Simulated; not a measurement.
A CCSD(T) single point on `FB1C[Te]1`.

```yaml
crystal:
  periodic: [false, false, false]
  atoms:
    - {symbol: F, position_ang: [-0.133189, -2.083719, 0.395009]}
    - {symbol: B, position_ang: [-0.277624, -0.840388, 0.026285]}
    - {symbol: C, position_ang: [0.409285, 0.511750, 0.095002]}
    - {symbol: Te, position_ang: [-1.563403, 0.473977, -0.993965]}
    - {symbol: H, position_ang: [1.237277, 0.756387, -0.563759]}
    - {symbol: H, position_ang: [0.369753, 1.117895, 0.995229]}
basis:
  gaussian: {orbitals: def2-SVP}
correlation: {method: ccsd_t}
```

```sh
$ dft run in.yaml --threads 2 --pin off --events-out ev --progress --plain --max-ram 4352MiB
```

Output of the program, abridged:

```
Functional definition: HF
855 factors; integrals over basis functions are off by at most 9.4e-4 eV
mean field evaluation 1: about -11700.4674 eV, gradient 2.5e1 eV
mean field evaluation 2: about -11700.5663 eV, gradient 2.5e1 eV
mean field evaluation 4: about -11702.2038 eV, gradient 2.8e0 eV
mean field evaluation 8: about -11702.2376 eV, gradient 2.4e-1 eV
mean field -11702.23821156 eV, -430.0493222129 hartree, gradient 2.4e-6 eV, S^2 0.000000; 0 other end points of the search recorded, 0 dependent functions left out
7 core orbitals not correlated: weight in the atoms' cores, before any rotation towards them, 1.000 or more for the frozen orbitals, at most 0.000 for the correlated occupied ones
reference -11702.23821156 eV, -430.0493222129 hartree; 16, 16 occupied and 55, 55 virtual orbitals, 855 factors
second order -14.16577474 eV of doubles, -0.00000000 eV of singles
cycle   1  -14.30943148 eV  change   -1.4e-1 eV  update   1.1e-1
cycle   2  -14.69953712 eV  change   -3.9e-1 eV  update   3.3e-2
cycle   3  -14.80400009 eV  change   -1.0e-1 eV  update   2.0e-2
cycle   4  -14.79769962 eV  change    6.3e-3 eV  update   5.8e-3
cycle   5  -14.79583806 eV  change    1.9e-3 eV  update   2.8e-3
cycle   6  -14.79597891 eV  change   -1.4e-4 eV  update   1.1e-3
cycle   7  -14.79564862 eV  change    3.3e-4 eV  update   3.9e-4
cycle   8  -14.79564123 eV  change    7.4e-6 eV  update   1.5e-4
cycle   9  -14.79566641 eV  change   -2.5e-5 eV  update   4.6e-5
cycle  10  -14.79565574 eV  change    1.1e-5 eV  update   1.6e-5
perturbative correction -0.49157846 eV, -0.0180651751 hartree
Total energy: -11717.52544576 eV, -430.6111177077 hartree
```

It took 3.6 s on 2 threads of an Arm Neoverse V1 on a shared host, with 0.25 GiB of host memory at the peak.

MP2 recovers 92.7 % of the CCSD(T) correlation energy and the triples give 3.2 %; T1 = 0.0151.
